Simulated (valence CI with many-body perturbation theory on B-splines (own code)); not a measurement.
Mt⁴³⁺: E2, M1, M2 decay

Calculated by valence CI with perturbative core correlation (CI+MBPT): six valence electrons over a frozen Dirac-Fock core [Kr] 4d10 4f14, a basis of 9 s, 9 p, 8 d, 6 f, 3 g, 1 h functions for each j, with the one-electron correlation potential Σ1 (screened to all orders), the two-electron term Σ2, the three-electron term Σ3, Breit, model QED; selected single and double excitations, second order for the rest, scaled by the run's own slope (own B-spline code, finite nucleus).

No measured spectrum was set against this ion. As an estimate, large intervals hold to a few tenths of a per cent, small ones and those within an open d or f shell to about a per cent. The list stops below the first excitations out of the core. The start configuration was taken from a lighter ion of the sequence.

Lines 1 to 11 of 11 in falling wavelength, among levels below 2732400 cm⁻¹, chosen from the decays that carry over 1 % of a level's rate. Wavelengths and rates use the calculated energies. Electric multipoles are in the length gauge with retardation, E1 and E2 with the static RPA response of the core. M1 uses the relativistic operator with retardation. Weak lines are less certain than strong ones. Lines between different terms over intervals too small for the method are left out, as are lines whose strength nearly cancels.

Levels are named by their leading jj configuration (3d3/2^4 stands for four electrons in 3d with j = 3/2), which in mixed levels can hold well under half, so a name can repeat and another be missing.

| λ vac (nm) | Upper | Lower | Type | A (s⁻¹) | Branch % |
| --- | --- | --- | --- | --- | --- |
| 560.6 | (5s^2 5p1/2^2 5p3/2 5d3/2) J=0 | (5s^2 5p1/2^2 5p3/2 5d3/2) J=2 | E2 | 1.27e-02 | 8.5 |
| 166.1 | (5s^2 5p1/2^2 5p3/2^2) J=0 | (5s^2 5p1/2^2 5p3/2^2) J=2 | E2 | 5.57e+00 | 100.0 |
| 35.57 | (5s^2 5p1/2^2 5p3/2 5d5/2) J=4 | (5s^2 5p1/2^2 5p3/2 5d3/2) J=3 | M1 | 2.54e+05 | 92.7 |
| 7.738 | (5s^2 5p1/2^2 5p3/2 5d3/2) J=0 | (5s^2 5p1/2^2 5p3/2^2) J=2 | M2 | 1.37e-01 | 91.5 |
| 6.317 | (5s^2 5p1/2^2 5p3/2 5d5/2) J=4 | (5s^2 5p1/2^2 5p3/2^2) J=2 | M2 | 1.87e+04 | 6.8 |
| 5.891 | (5s^2 5p1/2 5p3/2^3) J=1 | (5s^2 5p1/2^2 5p3/2^2) J=0 | M1 | 2.64e+07 | 21.6 |
| 5.797 | (5s^2 5p1/2 5p3/2^3) J=2 | (5s^2 5p1/2^2 5p3/2^2) J=0 | E2 | 7.74e+06 | 8.6 |
| 5.689 | (5s^2 5p1/2 5p3/2^3) J=1 | (5s^2 5p1/2^2 5p3/2^2) J=2 | M1 | 7.17e+07 | 58.9 |
| 5.689 | (5s^2 5p1/2 5p3/2^3) J=1 | (5s^2 5p1/2^2 5p3/2^2) J=2 | E2 | 2.12e+07 | 17.4 |
| 5.602 | (5s^2 5p1/2 5p3/2^3) J=2 | (5s^2 5p1/2^2 5p3/2^2) J=2 | M1 | 4.35e+07 | 48.5 |
| 5.602 | (5s^2 5p1/2 5p3/2^3) J=2 | (5s^2 5p1/2^2 5p3/2^2) J=2 | E2 | 3.08e+07 | 34.4 |

Timing: the run behind this took 6.5 min of wall time on one thread of Intel Xeon at 2.3 GHz. The host was shared with other jobs.
